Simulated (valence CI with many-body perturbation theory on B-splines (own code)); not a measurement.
## Energy levels of Th⁵¹⁺

Calculated by configuration interaction combined with many-body perturbation theory (CI+MBPT): three valence electrons over a frozen Dirac-Fock core [Kr], radial functions for each j: 7 s, 7 p, 8 d, 6 f, 4 g, 1 h, with the one-electron correlation potential Σ1 (screened to all orders), the two-electron term Σ2, the three-electron term Σ3, Breit, model QED; selected single and double excitations, second order for the rest, scaled by the run's own slope (own B-spline code, finite nucleus).

No measured spectrum was set against this ion. As an estimate, large intervals hold to a few tenths of a per cent, small ones and those within an open d or f shell to about a per cent. The list stops below the first excitations out of the core.

Levels 1 to 19 of 19, with energies above the lowest level, (4d3/2^3) J=3/2. "Leading %" is the weight of the configuration and term that name the level; weights of strongly mixed levels are sums over their largest components and can fall short. In the jj column 3d3/2^4 stands for four electrons in 3d with j = 3/2. Lifetimes count E1, E2, E3, M1 and M2 decay at the calculated energies, and are blank where another channel may lead or the interval is too uncertain; long ones can be off by a factor of two.

```
No.  Configuration  Term     J  E (cm⁻¹)  Leading %      g             Leading jj  Lifetime
  1            4d³    ²D   3/2         0         41  0.744         4d3/2^3 (99 %)          
  2            4d³    ⁴F   5/2    387160         80  1.059   4d3/2^2 4d5/2 (99 %)    771 ns
  3            4d³    ⁴P   3/2    410170         38  1.162   4d3/2^2 4d5/2 (99 %)    987 ns
  4            4d³    ²H   9/2    431320         49  1.029  4d3/2^2 4d5/2 (100 %)          
  5            4d³    ²G   7/2    431960         50  1.034   4d3/2^2 4d5/2 (99 %)    523 μs
  6            4d³    ⁴P   1/2    433400         56  1.792  4d3/2^2 4d5/2 (100 %)   2.64 μs
  7            4d³    ²D   5/2    531000         49  1.216   4d3/2^2 4d5/2 (98 %)   9.80 μs
  8            4d³    ⁴F   7/2    811030         70  1.134   4d3/2 4d5/2^2 (99 %)    446 ns
  9            4d³    ⁴F   9/2    833190         49  1.132   4d3/2 4d5/2^2 (99 %)    757 ns
 10            4d³    ⁴P   3/2    850250         40  1.103  4d3/2 4d5/2^2 (100 %)    399 ns
 11            4d³    ²P   1/2    863110         56  1.532  4d3/2 4d5/2^2 (100 %)    596 ns
 12            4d³    ⁴P   5/2    865120         46  1.323   4d3/2 4d5/2^2 (98 %)    708 ns
 13            4d³    ²H  11/2    872830        100  1.084  4d3/2 4d5/2^2 (100 %)   1.95 μs
 14            4d³    ²F   5/2    906580         44  1.080   4d3/2 4d5/2^2 (99 %)   1.21 μs
 15            4d³    ²F   7/2    906970         76  1.081   4d3/2 4d5/2^2 (99 %)   1.54 μs
 16            4d³    ²D   3/2    990790         83  0.860   4d3/2 4d5/2^2 (98 %)    857 ns
 17            4d³    ²G   9/2   1256600         48  1.172         4d5/2^3 (99 %)    390 ns
 18            4d³    ²P   3/2   1309600         44  1.162         4d5/2^3 (99 %)    374 ns
 19            4d³    ²D   5/2   1351700         58  1.174         4d5/2^3 (98 %)    327 ns
```

The ionisation energy to 4d² ³F2 of the next ion comes out as 2937.3 eV (NIST: 2935 ± 4 eV (theoretical)). All 19 levels together are meant to be complete up to 1418700 cm⁻¹.

Timing: the run behind this took 32 s on one thread of Intel Xeon at 2.3 GHz. The host was shared, so the time is rough.
